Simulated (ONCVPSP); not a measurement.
# Pseudopotential generation for neptunium (Np): ONCV, PBE, scalar-relativistic.

ONCVPSP 4.0.1 was run on this input:

```
# ATOM AND REFERENCE CONFIGURATION
# atsym  z   nc   nv     iexc    psfile
  Np 93.00   13    3        4      upf
#
#   n    l    f
    1    0    2.00
    2    0    2.00
    2    1    6.00
    3    0    2.00
    3    1    6.00
    3    2   10.00
    4    0    2.00
    4    1    6.00
    4    2   10.00
    4    3   14.00
    5    0    2.00
    5    1    6.00
    5    2   10.00
    5    3    4.00
    6    0    2.00
    6    1    6.00
#
# PSEUDOPOTENTIAL AND OPTIMIZATION
# lmax
    3
#
#   l,   rc,      ep,       ncon, nbas, qcut
    0    2.20    0.00    4    8    6.30
    1    2.25    0.00    4    7    5.40
    2    2.10    0.37    5    8    4.70
    3    1.95    0.00    3    8   10.60
#
# LOCAL POTENTIAL
# lloc, lpopt,  rc(5),   dvloc0
    4    5    1.95    6.00
#
# VANDERBILT-KLEINMAN-BYLANDER PROJECTORs
# l, nproj, debl
    0    2    2.40
    1    2    2.30
    2    3    1.40
    3    2    1.00
#
# MODEL CORE CHARGE
# icmod, fcfact, rcfact
    1    0.55    0.00
#
# LOG DERIVATIVE ANALYSIS
# epsh1, epsh2, depsh
   -4.00    5.00    0.02
#
# OUTPUT GRID
# rlmax, drl
    6.00    0.01
#
# TEST CONFIGURATIONS
# ncnf
    4
# nvcnf
#   n    l    f
    5
    5    3    4.00
    6    0    2.00
    6    1    6.00
    6    2    1.00
    7    0    2.00
#
    5
    5    3    4.00
    6    0    2.00
    6    1    6.00
    6    2    1.00
    7    0    1.00
#
    4
    5    3    4.00
    6    0    2.00
    6    1    6.00
    6    2    1.00
#
    5
    5    3    3.00
    6    0    2.00
    6    1    6.00
    6    2    2.00
    7    0    1.00
#
```

Command:

```bash
oncvpsp.x < Np.dat > Np.out
```

Resulting log (shortened: citation, most of the input echo, consistency checks and plot data are left out):

```
ONCVPSP  (Optimized Norm-Conservinng Vanderbilt PSeudopotential)
scalar-relativistic version 4.0.1

#   n    l    f        energy (Ha)
    1    0    2.00    -4.3824816E+03
    2    0    2.00    -8.2352160E+02
    2    1    6.00    -6.8114544E+02
    3    0    2.00    -2.0933130E+02
    3    1    6.00    -1.6994018E+02
    3    2   10.00    -1.3648223E+02
    4    0    2.00    -5.4358451E+01
    4    1    6.00    -4.1505344E+01
    4    2   10.00    -2.8811432E+01
    4    3   14.00    -1.5428046E+01
    5    0    2.00    -1.2824680E+01
    5    1    6.00    -8.8324613E+00
    5    2   10.00    -4.6912156E+00
    5    3    4.00    -9.9478084E-01
    6    0    2.00    -2.6812736E+00
    6    1    6.00    -1.7145136E+00

Reference configufation results
  iterations    23
  all-electron total energy (Ha)   -2.87659495D+04

Begin loop to  construct optimized pseudo wave functions
and semi-local pseudopoentials for all angular momenta

WARNING wellstate: moderately localized bound state found for n= 7 l=  0
WARNING scattering state with energy  0.05000000
WARNING will be used for the first projector

   Wellstate for l =  0  n =  8
     eigenvalue =   0.0500
     asymptotic potential =   0.5500
     half-point radius =  3.7099

Calculating optimized projector #   1

 for l=   0

    Fraction of norm inside rc  0.944074
    Optimizing pswf for qcut=   6.31 a_B^-1,  ecut=  19.89 Ha
    Residual kinetic energy error=  1.78D-07 Ha

    Energy error per electron        Cutoff
         Ha          eV             Ha
         0.01000     0.27211       10.05
         0.00100     0.02721       12.90
         0.00010     0.00272       15.34
         0.00001     0.00027       17.04

Calculating optimized projector #   2

 for l=   0

    Fraction of norm inside rc  0.074637
    Optimizing pswf for qcut=   6.31 a_B^-1,  ecut=  19.89 Ha
    Residual kinetic energy error=  5.40D-07 Ha

    Energy error per electron        Cutoff
         Ha          eV             Ha
         0.01000     0.27211        9.24
         0.00100     0.02721       12.76
         0.00010     0.00272       15.51
         0.00001     0.00027       17.54

   Wellstate for l =  1  n =  8
     eigenvalue =   0.5855
     asymptotic potential =   1.0855
     half-point radius =  3.7297

Calculating optimized projector #   1

 for l=   1

    Fraction of norm inside rc  0.824408
    Optimizing pswf for qcut=   5.39 a_B^-1,  ecut=  14.55 Ha
    Residual kinetic energy error=  2.60D-05 Ha

    Energy error per electron        Cutoff
         Ha          eV             Ha
         0.01000     0.27211        7.58
         0.00100     0.02721       10.95
         0.00010     0.00272       13.41
         0.00001     0.00027       21.78

Calculating optimized projector #   2

 for l=   1

    Fraction of norm inside rc  0.068732
    Optimizing pswf for qcut=   5.39 a_B^-1,  ecut=  14.55 Ha
    Residual kinetic energy error=  1.03D-04 Ha

    Energy error per electron        Cutoff
         Ha          eV             Ha
         0.01000     0.27211        6.77
         0.00100     0.02721       11.55
         0.00010     0.00272       14.69
         0.00001     0.00027       32.84

WARNING wellstate: moderately localized bound state found for n= 6 l=  2
WARNING scattering state with energy  0.05000000
WARNING will be used for the first projector

   Wellstate for l =  2  n =  7
     eigenvalue =   0.0500
     asymptotic potential =   0.5500
     half-point radius =  3.4721

   Wellstate for l =  2  n =  8
     eigenvalue =   1.4500
     asymptotic potential =   1.9500
     half-point radius =  3.6877

   Wellstate for l =  2  n =  9
     eigenvalue =   2.8500
     asymptotic potential =   3.3500
     half-point radius =  3.9292

Calculating optimized projector #   1

 for l=   2

    Fraction of norm inside rc  0.131758
    Optimizing pswf for qcut=   4.71 a_B^-1,  ecut=  11.09 Ha
    Residual kinetic energy error=  3.61D-04 Ha

    Energy error per electron        Cutoff
         Ha          eV             Ha
         0.01000     0.27211        4.14
         0.00100     0.02721        8.75
         0.00010     0.00272       18.79
         0.00001     0.00027       39.20

Calculating optimized projector #   2

 for l=   2

    Fraction of norm inside rc  0.076538
    Optimizing pswf for qcut=   4.71 a_B^-1,  ecut=  11.09 Ha
    Residual kinetic energy error=  1.41D-03 Ha

    Energy error per electron        Cutoff
         Ha          eV             Ha
         0.01000     0.27211        5.52
         0.00100     0.02721       18.73
         0.00010     0.00272       60.43
         0.00001     0.00027       68.96

Calculating optimized projector #   3

 for l=   2

    Fraction of norm inside rc  0.058210
    Optimizing pswf for qcut=   4.71 a_B^-1,  ecut=  11.09 Ha
    Residual kinetic energy error=  2.97D-03 Ha

    Energy error per electron        Cutoff
         Ha          eV             Ha
         0.01000     0.27211        7.64
         0.00100     0.02721       14.30
         0.00010     0.00272       79.19
         0.00001     0.00027       88.58

   Wellstate for l =  3  n =  6
     eigenvalue =   0.0052
     asymptotic potential =   0.5052
     half-point radius =  3.2088

Calculating optimized projector #   1

 for l=   3

    Fraction of norm inside rc  0.853289
    Optimizing pswf for qcut=  10.61 a_B^-1,  ecut=  56.27 Ha
    Residual kinetic energy error=  2.96D-09 Ha

    Energy error per electron        Cutoff
         Ha          eV             Ha
         0.01000     0.27211       31.08
         0.00100     0.02721       37.11
         0.00010     0.00272       42.13
         0.00001     0.00027       46.42

Calculating optimized projector #   2

 for l=   3

    Fraction of norm inside rc  0.092357
    Optimizing pswf for qcut=  10.61 a_B^-1,  ecut=  56.27 Ha
    Residual kinetic energy error=  3.64D-09 Ha

    Energy error per electron        Cutoff
         Ha          eV             Ha
         0.01000     0.27211       27.98
         0.00100     0.02721       35.05
         0.00010     0.00272       40.86
         0.00001     0.00027       45.75

Construct Vanderbilt / Kleinmman-Bylander projectors

B matrix Hermiticity error, ll=   0
   1   2   -2.7316E-04

  Orthonormal projector coefficients -2.8526E+01 -1.8801E+00

B matrix Hermiticity error, ll=   1
   1   2   -2.0238E-04

  Orthonormal projector coefficients  1.4119E+00 -1.2951E+00

B matrix Hermiticity error, ll=   2
   1   2    7.1903E-05
   1   3   -1.2876E-04
   2   3    6.7070E-05

  Orthonormal projector coefficients -4.2761E+01  2.6437E+00 -6.1583E-01

B matrix Hermiticity error, ll=   3
   1   2    1.4881E-04

  Orthonormal projector coefficients -1.1857E+01 -3.4869E+00

Model core correction analysis
  based on d2Exc/dn_idn_j

d2excae - all-electron derivatives

   -1.562364D-02   -1.617008D-02   -1.215337D-02
   -1.612014D-02   -2.286209D-02   -1.818585D-02
   -1.215419D-02   -1.830624D-02   -1.906829D-02

d2excps - pseudofunction derivatives with no core correction

   -3.183368D-02   -2.777699D-02   -1.812151D-02
   -2.772423D-02   -2.783567D-02   -2.072122D-02
   -1.812310D-02   -2.085049D-02   -1.984614D-02

rms 2nd derivative error    8.443474E-03

Polynomial model core charge

d2excps - pseudofunction derivatives with core correction

   -1.759897D-02   -1.801189D-02   -1.385196D-02
   -1.796207D-02   -2.086842D-02   -1.760035D-02
   -1.385284D-02   -1.772067D-02   -1.841353D-02

rms 2nd derivative error    1.547278E-03

Pseudoatom total energy  -59.576450

Diagnostic tests using Vanderbilt-Kleinman-Bylander pseudopotentials
  1 or more projectors used as specified by nproj input data

   l    rcore       rmatch      e in        delta e   norm test  slope test

   0   2.2116856   2.2788372  -2.6812736   0.0000028   1.0001490   1.0001454
   0   2.2116856   2.2788372   0.0500000   0.0000196   1.0001851   1.0001851

   1   2.2517353   2.3201028  -1.7145136  -0.0000015   1.0001028   1.0001123
   1   2.2517353   2.3201028   0.5854864   0.0000290   1.0002330   1.0002330

   2   2.1083346   2.1723483   0.0500000   0.0000066   1.0001998   1.0001998
   2   2.1083346   2.1723483   1.4500000   0.0000057   1.0003286   1.0003286
   2   2.1083346   2.1723483   2.8500000   0.0000710   1.0003368   1.0003368

   3   1.9505891   2.0098132  -0.9947808  -0.0000015   1.0001866   1.0001905
   3   1.9505891   2.0098132   0.0052192   0.0000108   1.0002924   1.0002924

 Testing for bound ghosts
   n   l    E NL Schr. Eq   E Basis Diag.   E Cutoff

       0                      -21.815306     54.11  WARNING - GHOST(-)
   1   0       -2.681271       -2.681268     54.11

   2   1       -1.714515       -1.714504     44.06

       2                       -2.322999    100.46  WARNING - GHOST(-)
       2                       -0.825938    100.46  WARNING - GHOST(-)
       2                       -0.206073    100.46  WARNING - GHOST(-)

   4   3       -0.994782       -0.994627    102.33

 Testing for highly-localized positive-energy ghosts
       l    <radius>/rc     E Basis Diag.   E Cutoff

       2        0.760918       26.161744    100.46  WARNING - GHOST(+)

       2        0.541502       40.840276    100.46  WARNING - GHOST(+)

Test configuration 0

   n   l     f        eae           eps        diff
   1   0  2.0000-4382.48160678
   2   0  2.0000 -823.52159639
   2   1  6.0000 -681.14543860
   3   0  2.0000 -209.33130051
   3   1  6.0000 -169.94018444
   3   2 10.0000 -136.48223063
   4   0  2.0000  -54.35845077
   4   1  6.0000  -41.50534430
   4   2 10.0000  -28.81143249
   4   3 14.0000  -15.42804566
   5   0  2.0000  -12.82468037
   5   1  6.0000   -8.83246131
   5   2 10.0000   -4.69121559
   5   3  4.0000   -0.99478084   -0.99478238   -1.53D-06
   6   0  2.0000   -2.68127359   -2.68127077    2.82D-06
   6   1  6.0000   -1.71451357   -1.71451503   -1.45D-06

    Total energies and differences
      AE_ref= -2.87659495D+04  AE_tst= -2.87659495D+04  dif=  0.00D+00
      PS_ref= -5.95764495D+01  PS_tst= -5.95764495D+01  dif=  3.95D-12
      PSP excitation error= -3.95D-12

Test configuration 1

psatom: WARNING lschvkbb convergence error n,l,iter=   3   2   2
ea(ii),et,emin,emax -8.280644E-01 -9.108708E-01 -9.108708E-01 -9.108708E-01
run_config: WARNING for fully non-local PS atom, stg. 2
 WARNING no output for configuration 2

Test configuration 2

psatom: WARNING lschvkbb convergence error n,l,iter=   3   2   2
ea(ii),et,emin,emax -8.280644E-01 -9.108708E-01 -9.108708E-01 -9.108708E-01
run_config: WARNING for fully non-local PS atom, stg. 2
 WARNING no output for configuration 3

Test configuration 3

psatom: WARNING lschvkbb convergence error n,l,iter=   3   2   2
ea(ii),et,emin,emax -8.280644E-01 -9.108708E-01 -9.108708E-01 -9.108708E-01
run_config: WARNING for fully non-local PS atom, stg. 2
 WARNING no output for configuration 4

Test configuration 4

psatom: WARNING lschvkbb convergence error n,l,iter=   3   2   2
ea(ii),et,emin,emax -1.218294E+00 -1.340124E+00 -1.340124E+00 -1.340124E+00
run_config: WARNING for fully non-local PS atom, stg. 2
 WARNING no output for configuration 5
```

Note: ghosts flagged at negative energy: s at -593.6 eV, d at -63.2 eV (a further GHOST(-) flag falls on a real empty level of the atom); GHOST(+) flags only above 600 eV. A true bound ghost makes a file unfit for plane-wave use.

The run took about 7.3 s on one core of a shared server CPU.
